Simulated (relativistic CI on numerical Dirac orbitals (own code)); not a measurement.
# Es III: what numerical and physical settings do to a radial Dirac CI calculation

Reference input:

```
atom Es  Z=99  charge=2  electrons=97
nucleus A=252  rms_radius_fm=5.8505
hamiltonian dirac-coulomb  breit=on  qed=on  c_scale=1
orbitals kli  potential=per-configuration
slater_scale 1
correlation none
mixing on
grid step=0.0125 r_max=86.5
scf mixing=0.4 start=green max_iterations=150 tolerance=2e-08 node_fill=0.05
configurations
  [Rn] 5f11
end
```

Computed lowest total energy -33867.68721 Ha, first excitation 10427.7 cm⁻¹, 14 SCF steps. Runs with settings changed; * marks those that are bad on purpose:

| Changed | Outcome | Lowest level | ΔE (Ha) | First excitation (cm⁻¹) | SCF steps | Message |
| --- | --- | --- | --- | --- | --- | --- |
| end of the grid at 259.5 bohr, nuclear radius 7.6056 fm, QED terms off | converged | 5f11 4I°_15/2 | -19.4 | 10432.9 | 14 |  |
| QED terms off | converged | 5f11 4I°_15/2 | -35.2 | 10431.6 | 14 |  |
| start potential thomas-fermi | converged | 5f11 4I°_15/2 | 7.28e-10 | 10427.7 | 13 |  |
| SCF mixing 0.001 * | converged | 5f11 4I°_15/2 | -4.61e-09 | 10427.7 | 40 |  |
| nuclear radius 5850.4766 fm * | converged | 5f11 4I°_15/2 | 18800 | 17921.2 | 12 |  |

With so few configurations and no correlation, terms lie too far apart (by 10 to 50 % near neutrality), their order can be wrong, and levels of other configurations are missing.
